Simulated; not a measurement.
A set of 12 reactions (redistribution), with CCSD(T)/CBS values in kJ/mol:

```json
{"reaction": "`BBC` + `C=[CH][In]([F])[F]` → `BBC=C` + `[CH3][In]([F])[F]`", "ΔE": "-23.2"}
{"reaction": "`[SiH3][O][AlH][SiH3]` + `C=C[SiH2][AlH2]` → `[AlH2][SiH2][O][AlH][SiH3]` + `C=C[SiH3]`", "ΔE": "-42.3"}
{"reaction": "`C#C[SiH2][Te]C` + `N[SiH](O)F` → `C#C[SiH2]O` + `C[Te][SiH](N)F`", "ΔE": "32.6"}
{"reaction": "`[NH]=[Nb]([NH2])([F])[Cl]` + `BO[SiH]([SiH3])Cl` → `[NH]=[Nb]([F])([Cl])[Cl]` + `BO[SiH](N)[SiH3]`", "ΔE": "-20.4"}
{"reaction": "`[CH3][GeH2][B](O)O` + `CO[CH2][AlH2]` → `[CH3][GeH2][CH2][AlH2]` + `COB(O)O`", "ΔE": "-244.7"}
{"reaction": "`N=[CH][Al]([SH])[Cl]` + `B[Si](Cl)(Cl)Cl` → `[BH2][Al]([SH])[CH]=N` + `Cl[Si](Cl)(Cl)Cl`", "ΔE": "89.3"}
{"reaction": "`C[O][Mg][Cl]` + `[SiH3]O[CH2][ZnH]` → `[SiH3][O][Mg][Cl]` + `CO[CH2][ZnH]`", "ΔE": "-55.6"}
{"reaction": "`[CH3][Y]([CH3])[OH]` + `CB(O)CN` → `[CH3][Y]([OH])[OH]` + `CB(C)CN`", "ΔE": "-72.6"}
{"reaction": "`C=NB(C)[SiH3]` + `[F][GeH2][GaH2]` → `[SiH3][GeH2][GaH2]` + `C=NB(C)F`", "ΔE": "-109.1"}
{"reaction": "`[Cl][GeH2][NH][SiH](Cl)Cl` + `C[SiH2]F` → `F[SiH2][SiH](Cl)Cl` + `C[NH][GeH2][Cl]`", "ΔE": "176.5"}
{"reaction": "`C[S][GeH2][CH3]` + `C[O][InH2]` → `C[S][GeH3]` + `CC[O][InH2]`", "ΔE": "25.3"}
{"reaction": "`BBC` + `C[SiH2]BCCl` → `BB(C)CCl` + `B[SiH2]C`", "ΔE": "11.3"}
```

Computed with an electronic-structure code on PBE0-D4/def2-TZVP structures; ΔE is electronic, products minus reactants. CCSD(T)/CBS adds triple-zeta CCSD(T) − MP2 to the extrapolated MP2 energy (def2 sets, frozen cores). This one scheme is used for every species. Functionals use def2-TZVPP. B3LYP here is the variant with VWN-RPA as its local correlation; programs differ in this. def2 core potentials past Kr. For Ga, Ge, In, Mg, Nb, Te, Y outer-core shells are correlated without core-valence functions, which leaves a few kJ/mol of doubt a bond. Scalar relativity is left out up to krypton. Each species was taken in one conformer, which may not be the lowest. Close contacts that the SMILES don't draw, and that count in the energies: H···Al 1.82 Å in `[AlH2][SiH2][O][AlH][SiH3]`; Cl···B 2.17 Å in `C[SiH2]BCCl`.

(1) Give the mean, mean absolute and largest difference (level minus CCSD(T)/CBS, kJ/mol) for: PBE-D4, r2SCAN-D4, PBE0-D4, B3LYP-D4, ωB97X-V, ωB97M-V, r2SCAN, SCS-MP2/def2-TZVPP, CCSD/def2-TZVPP, HF/def2-QZVPP, MP2/def2-QZVPP, SCS-MP2/def2-QZVPP, HF/CBS(def2), CCSD/CBS(def2). (Best estimate.)

The largest T1 diagnostic in the set is 0.020, for `[NH]=[Nb]([NH2])([F])[Cl]` (customary mark 0.02).

CCSD(T)/CBS is a level of theory with its own doubt, and the functionals carry their triple-zeta basis error, so these figures describe this set and don't rank the functionals.

## Answers

(1) The program gave:
```tsv
level	mean	mean absolute	largest
PBE-D4	0.1	9.3	-26.2
r2SCAN-D4	-0.4	4.1	-16.6
PBE0-D4	-0.9	5.1	-16.3
B3LYP-D4	2.5	5.1	12.7
ωB97X-V	0.6	3.4	9.5
ωB97M-V	0.4	2.3	-5.4
r2SCAN	-0.3	4.1	-14.9
SCS-MP2/def2-TZVPP	1.6	3.4	14.5
CCSD/def2-TZVPP	1.2	2.7	13.8
HF/def2-QZVPP	3.5	9.8	66.6
MP2/def2-QZVPP	0.1	3.8	12.1
SCS-MP2/def2-QZVPP	1.2	3.5	13.4
HF/CBS(def2)	3.5	9.8	66.7
CCSD/CBS(def2)	0.4	2.0	10.4
```

Wall-clock times of runs on species here (5 to 15 atoms): PBE-D4/def2-TZVPP single point (47 runs), 0.85 to 4.7 s each on 2 to 4 threads, plus one NVIDIA H100 GPU for one of the runs; B3LYP-D4/def2-TZVPP single point (47 runs), 1.3 to 11 s each on 2 to 4 threads, plus one NVIDIA H100 GPU for one of the runs; wB97X-V/def2-TZVPP single point (47 runs), 2 to 16 s each on 2 to 4 threads, plus one NVIDIA H100 GPU for one of the runs; CCSD(T)/def2-QZVPP single point (2 runs), 13 to 14 s each on one NVIDIA H100 GPU, with 2 threads; PBE0-D4/def2-TZVP relaxation (47 runs), 6.5 s to 3.3 min each on 2 to 4 threads, plus one NVIDIA H100 GPU for 3 of the runs; PBE0-D4/def2-TZVP vibrational analysis (36 runs), 26 s to 5.3 min each on 2 to 4 threads, plus one NVIDIA H100 GPU for one of the runs. They ran on various AMD EPYC, Arm Neoverse and Intel Xeon processors (where recorded). Some hosts and some GPUs were shared, and the program was a development build.
